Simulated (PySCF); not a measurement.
C3H10FNSi (SMILES CC(C)N[SiH2]F), singlet, at a GFN2-xTB geometry; PBE0/6-31G run with PySCF.

This input is right and runs as meant.

Input for PySCF:
```python
from pyscf import gto, scf, dft

mol = gto.M(
    atom='''
Si    1.648751    0.129090   -0.193839
F     1.696183    0.606665    1.341913
N     0.115396   -0.596838   -0.388487
C    -1.141186   -0.029300    0.060870
C    -1.766897    0.872103   -1.005049
C    -2.097067   -1.154926    0.450483
H     1.922743    1.368827   -0.917997
H     2.642726   -0.914161   -0.371689
H    -0.021662   -1.221382   -1.168840
H    -0.916261    0.571097    0.947262
H    -1.987761    0.296494   -1.902603
H    -1.080323    1.673372   -1.267574
H    -2.691321    1.309741   -0.637287
H    -3.016201   -0.746641    0.862336
H    -1.632754   -1.795355    1.195749
H    -2.344222   -1.758637   -0.421233
''',
    basis='6-31g',
    charge=0,
    spin=0,
    verbose=4,
)

mf = dft.RKS(mol)
mf.xc = 'pbe0'
mf.kernel()
```

It converges to -563.92579 Eh.

Edit:
```diff
 mf = dft.RKS(mol)
-mf.xc = 'pbe0'
+mf.xc = '0.25*HF + 0.75*PBE + PBE'
 mf.kernel()
```

**Question.** What does the program do after this edit?

**Answer.** The text has no comma between exchange and correlation. The run ends without an error, but with the wrong result: -622.52793 Eh against -563.92579 Eh for the correct input (-58.60 Eh). Signs: functional in use 0.25*HF + 0.75*PBE + PBE in place of pbe0.

Edit:
```diff
 mf = dft.RKS(mol)
-mf.xc = 'pbe0'
+mf.xc = '0.25*HF + PBE, PBE'
 mf.kernel()
```

**Question.** Predict the outcome of the edited job.

**Answer.** The exchange weights add up to more than one. The run ends without an error, but with the wrong result: -577.99609 Eh against -563.92579 Eh for the correct input (-14.07 Eh). Signs: functional in use 0.25*HF + PBE, PBE in place of pbe0.
